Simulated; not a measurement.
Reactions of CH3F2InO, SMILES `O[CH2][In]([F])[F]`.

Gas-phase electronic energies from the program, PBE0-D4/def2-TZVP geometries. CBS: MP2 limit from def2 TZ/QZ plus the TZ coupled-cluster correction, frozen cores. This one scheme is used for every species. Functionals use def2-TZVPP. def2 core potentials past Kr. For Ge, In, Se outer-core shells are correlated without core-valence functions, which leaves a few kJ/mol of doubt a bond. Scalar relativity is left out up to krypton. One conformer a species, not always the lowest.

```json
{"reaction": "`O[CH2][In]([F])[F]` + HCl → `[F][In]([F])[Cl]` + CH₃OH", "PBE0-D4 (kcal/mol)": "-26.2", "CCSD(T)/CBS(def2) (kcal/mol)": "-27.3"}
{"reaction": "`O[CH2][In]([F])[F]` + H₂ → `[F][InH][F]` + CH₃OH", "PBE0-D4 (kcal/mol)": "-11.1", "CCSD(T)/CBS(def2) (kcal/mol)": "-10.9"}
{"reaction": "`O[CH2][In]([F])[F]` + `[SiH3][GeH]1[CH2][NH]1` → `O[CH2][In]([F])[SiH3]` + `[F][GeH]1[CH2][NH]1`", "PBE0-D4 (kcal/mol)": "2.7", "CCSD(T)/CBS(def2) (kcal/mol)": "3.9"}
{"reaction": "`O[CH2][In]([F])[F]` + H₂Se → `[F][In]([F])[SeH]` + CH₃OH", "PBE0-D4 (kcal/mol)": "-29.9", "CCSD(T)/CBS(def2) (kcal/mol)": "-30.9"}
{"reaction": "`O[CH2][In]([F])[F]` + SiH₄ → `O[CH2][In]([F])[SiH3]` + H–F", "PBE0-D4 (kcal/mol)": "4.8", "CCSD(T)/CBS(def2) (kcal/mol)": "6.7"}
{"reaction": "`O[CH2][In]([F])[F]` + `[SiH3][O][ZnH]` → `[F][In]([F])[O][SiH3]` + `O[CH2][ZnH]`", "PBE0-D4 (kcal/mol)": "19.8", "CCSD(T)/CBS(def2) (kcal/mol)": "18.4"}
```

Largest T1 diagnostic: 0.017, for `[F][InH][F]`.

Wall times of runs on species here (2 to 11 atoms): PBE0-D4/def2-TZVPP single point (16 runs), 0.05 to 4.2 s each on 2 to 4 threads; PBE0-D4/def2-TZVP vibrational analysis (14 runs), 0.15 s to 2.6 min each on 2 to 4 threads, plus one NVIDIA H100 GPU for one of the runs. They ran on various AMD EPYC, Arm Neoverse and Intel Xeon processors (where recorded). Some hosts and some GPUs were shared with other jobs. The program was a development build.
